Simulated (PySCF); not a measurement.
Identify the unknown among the candidates.

All candidates are C8H8.

| technique | computed result |
| --- | --- |
| Dipole | 0.15 D [PBE0/pcSseg-1] |
| 13C NMR | chemical shifts (computed TMS as zero) by class: 145.0 (1 C), 141.6 (1 C), 134.1 (2 C), 133.8 (1 C), 131.9 (2 C), 118.3 (1 C) ppm [GIAO PBE0/pcSseg-1] |
| Rotational structure | rotational constants A, B, C: 5.248, 1.568, 1.207 GHz [GFN2-xTB] |
| 1H NMR | chemical shifts (computed TMS as zero) by class: 7.74 (2 H), 7.62 (2 H), 7.50 (1 H), 6.84 (1 H), 6.30 (1 H), 5.61 (1 H) ppm [GIAO PBE0/pcSseg-1] |

The electronic properties come from PySCF, for the isolated species, density fitting. Levels stand in brackets. The structure is a single GFN2-xTB conformer in the gas phase; no vibrational or solvent corrections. Each NMR value is the plain mean over a class of atoms that symmetry, rotation or inversion makes alike.

Problem. Which candidate is it?
A. `c1ccc2c(c1)CC2`
B. `C1=CC2C3C=CC1C23`
C. `C=C(C)C#CC#CC`
D. `C#C[C@@H]1C(=C)[C@H]1C=C`
E. `C=Cc1ccccc1`

Solution. E. It is `C=Cc1ccccc1`. Numbering: `[CH2:1]=[CH:2][c:3]1[cH:4][cH:5][cH:6][cH:7][cH:8]1`. Its formula, C8H8, gives 5 degrees of unsaturation: 1 ring and 4 π bonds in the structure found (Kekulé form). 8 carbons fall into 6 classes; from least to most shielded: alkene CH carbon [C2] (145.0 ppm), substituted aromatic carbon [C3] (141.6 ppm), aromatic CH carbon [C5/C7] (134.1 ppm, 2 C), aromatic CH carbon [C6] (133.8 ppm), aromatic CH carbon [C4/C8] (131.9 ppm, 2 C, up to 8.4 ppm apart in this geometry), terminal =CH2 carbon [C1] (118.3 ppm). Hydrogen classes from least to most shielded: 2 H on the ortho carbons, C4/C8 (7.74 ppm, a mean of values up to 0.8 ppm apart in this geometry), 2 H on the meta carbons, C5/C7 (7.62 ppm), 1 H on the para carbon, C6 (7.50 ppm), 1 H on an alkene CH carbon, C2 (6.84 ppm), 1 H on a terminal =CH2 carbon, C1 (6.30 ppm), 1 H on a terminal =CH2 carbon, C1 (5.61 ppm). The optimised geometry has point group Cs and is an asymmetric top.

The others, at the same levels:
- `c1ccc2c(c1)CC2` fails: it has 4 carbon classes against 6; its computed 13C shifts are 151.2 (2 C), 132.2 (2 C), 127.5 (2 C), 30.6 (2 C) ppm, 1H shifts are 7.50 (2 H), 7.36 (2 H), 3.27 (4 H) ppm and rotational constant A is 4.511 GHz (against 5.248 GHz).
- `C1=CC2C3C=CC1C23` fails: it has 5 carbon classes against 6; its computed 13C shifts are 137.6 (2 C), 125.4 (2 C), 56.1 (1 C), 52.0 (1 C), 45.7 (2 C) ppm, 1H shifts are 5.98 (2 H), 5.12 (2 H), 3.02 (2 H), 2.95 (1 H), 2.93 (1 H) ppm and rotational constant A is 3.489 GHz (against 5.248 GHz).
- `C=C(C)C#CC#CC` fails: it has 8 carbon classes against 6; its computed 13C shifts are 134.1 (1 C), 132.9 (1 C), 89.1 (1 C), 86.3 (1 C), 79.1 (1 C), 72.1 (1 C), 26.9 (1 C), 6.0 (1 C) ppm, 1H shifts are 5.81 (1 H), 5.76 (1 H), 2.22 (3 H), 2.00 (3 H) ppm and rotational constant A is 8.889 GHz (against 5.248 GHz).
- `C#C[C@@H]1C(=C)[C@H]1C=C` fails: it has 8 carbon classes against 6; its computed 13C shifts are 146.9 (1 C), 146.3 (1 C), 121.9 (1 C), 112.2 (1 C), 88.0 (1 C), 72.3 (1 C), 35.7 (1 C), 15.7 (1 C) ppm, 1H shifts are 6.01 (1 H), 5.96 (1 H), 5.63 (1 H), 5.41 (1 H), 5.40 (1 H), 2.24 (1 H), 1.82 (1 H), 1.31 (1 H) ppm and rotational constant A is 3.014 GHz (against 5.248 GHz).

Each candidate is one conformer, not necessarily the lowest. The conformers computed, where there is a choice (atom-mapped SMILES and torsion angles):
- `[CH2:1]=[CH:2][c:3]1[cH:4][cH:5][cH:6][cH:7][cH:8]1`: C1–C2–C3–C4 180°
- `[CH:1]#[C:2][C@@H:3]1[C:4](=[CH2:5])[C@H:6]1[CH:7]=[CH2:8]`: C4–C6–C7–C8 -149°

The conformers of `C1=CC2C3C=CC1C23` aren't listed.

Timing: 8 timed runs behind this (inputs of 16 atoms) needed 24 to 69 s of wall time each (median 36 s), on one thread of Intel Xeon Platinum 8488C (where recorded). Some hosts were shared, so the times are rough.
